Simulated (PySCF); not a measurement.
A GIAO shielding run with PySCF 2.14.0 with density-fitted response routines (density fitting, non-relativistic, gas phase) on SMILES CO[C@@H](F)[SiH2][SiH2]C[SiH3], C3H13FOSi3:

```
$ OMP_NUM_THREADS=1 python probes_run.py task.json out

{"job": {"kind": "nmr", "xc": "PBE0", "basis": "pcSseg-1"}, "charge": 0, "multiplicity": 1}
C     -2.944425     1.130657    -0.260570
O     -1.933868     0.175564     0.003820
C     -1.362496    -0.408672    -1.104663
F     -0.636734     0.553622    -1.815774
Si    -0.175596    -1.748241    -0.388400
Si     0.788808    -0.761290     1.468539
C      1.496963     0.963470     1.080449
Si     2.885214     1.028185    -0.217734
H     -3.760305     0.678867    -0.835556
H     -2.541692     1.981298    -0.818022
H     -3.315185     1.464998     0.705966
H     -2.121463    -0.755500    -1.823712
H     -1.067289    -2.891822    -0.142275
H      0.666331    -2.144540    -1.525592
H     -0.169745    -0.633693     2.580298
H      1.881718    -1.610961     1.976732
H      1.859325     1.412504     2.006363
H      0.680296     1.599650     0.737920
H      3.995523     0.171998     0.214916
H      3.376035     2.407336    -0.328914
H      2.389664     0.569354    -1.514263
```

Hardware: 1 thread of an Arm Neoverse N1, shared host. The job also computes population analyses, field gradients.

**Question.** How large is the calculation?

**Answer.** 90 electrons, 222 basis functions and 1224 auxiliary functions.

**Question.** How long does it take, and how much memory does it need?

**Answer.** 95 s of wall time, with 14 SCF cycles and 4 response iterations; peak memory 1.1 GiB. Times on a shared host scatter by some tens of per cent.
